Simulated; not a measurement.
Results at the PBE0-D4/def2-TZVP geometry: HOMO–LUMO gap (B3LYP/def2-TZVPP) 5.62 eV; LUMO energy (B3LYP/def2-TZVPP) -4.26 eV; HOMO energy (PBE/def2-TZVPP) -8.40 eV.

Each molecule was computed in one conformer, which needn't be the lowest.

(1) Which molecule gave them?
A. `[O]=[Mo]([OH])([OH])([OH])[F]`
B. `C[O][Mo]([OH])([F])([F])([F])[F]`
C. `[NH]=[Mo](=[NH])([OH])[F]`
D. `C[O][Mo](=[O])([OH])([OH])[O]C`

Results:

(1) B. The others give `C[O][Mo](=[O])([OH])([OH])[O]C`: 4.82, -3.33, -6.83; `[NH]=[Mo](=[NH])([OH])[F]`: 6.00, -1.89, -6.73; `[O]=[Mo]([OH])([OH])([OH])[F]`: 5.46, -3.84, -7.83.

B3LYP here is the variant with VWN-RPA as its local correlation; programs differ in this.

Wall times of runs on species here: PBE0-D4/def2-TZVP vibrational analysis (3 runs), 51 s to 5.4 min each. They ran on 3 to 4 threads of AMD EPYC 7R13 or Intel Xeon 6975P-C (where recorded), plus one NVIDIA H100 GPU for 2 of the runs. Some shared hosts and GPUs; development build.
